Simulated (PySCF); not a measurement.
Highest harmonic wavenumber (cm⁻¹) of eight silicon and germanium compounds: PBE-D3(BJ) beside PBE0-D3(BJ), computed with PySCF for isolated molecules in the bases named; differences from unrounded values. The eight are the first of their class met in an unordered collection, after screening for sound electronic states; none was chosen by its value. Each level has its own optimised geometry.

| molecule | basis | PBE0-D3(BJ) |
|---|---|---|
| Se(Et)(GeH3) (C2H8GeSe), SMILES CC[Se][GeH3] | def2-SVP | 3167 |
| C3H7FOSi, SMILES F/C=C(/[SiH2]O)C | def2-SVP | 3937 |
| Si(H)(F)(Br)(vinyl) (C2H4BrFSi), SMILES C=C[SiH](F)Br | def2-SVP | 3251 |
| C3H5FSi, SMILES FC=C=C[SiH3] | def2-SVP | 3215 |
| CH5NO2Si2, SMILES N#CO[Si@@H]([SiH3])O | def2-SVP | 3923 |
| C2H10N2Si2, SMILES N[Si@@H]1C[SiH2]CN1 | def2-SVP | 3727 |
| CH₇ClOSi₃, SMILES O[C@H]1[SiH2][Si@@H](Cl)[SiH2]1 | def2-SVP | 3846 |
| C3H5FOSi, SMILES C#C[Si@H](O)CF | def2-SVP | 3937 |

Task: Estimate the PBE-D3(BJ) values and say how PBE-D3(BJ) differs from PBE0-D3(BJ) over the set. (Estimate from the structure and the level; the computed values follow.)

Result: 
| molecule | PBE-D3(BJ) | difference |
|---|---|---|
| Se(Et)(GeH3) (C2H8GeSe), SMILES CC[Se][GeH3] | 3076 | -91 |
| C3H7FOSi, SMILES F/C=C(/[SiH2]O)C | 3765 | -172 |
| Si(H)(F)(Br)(vinyl) (C2H4BrFSi), SMILES C=C[SiH](F)Br | 3156 | -95 |
| C3H5FSi, SMILES FC=C=C[SiH3] | 3107 | -108 |
| CH5NO2Si2, SMILES N#CO[Si@@H]([SiH3])O | 3754 | -169 |
| C2H10N2Si2, SMILES N[Si@@H]1C[SiH2]CN1 | 3595 | -132 |
| CH₇ClOSi₃, SMILES O[C@H]1[SiH2][Si@@H](Cl)[SiH2]1 | 3656 | -190 |
| C3H5FOSi, SMILES C#C[Si@H](O)CF | 3767 | -170 |
PBE-D3(BJ) lies below PBE0-D3(BJ) in 8 and above it in 0 of the eight; the mean signed difference is -141 and the largest -190 cm⁻¹.
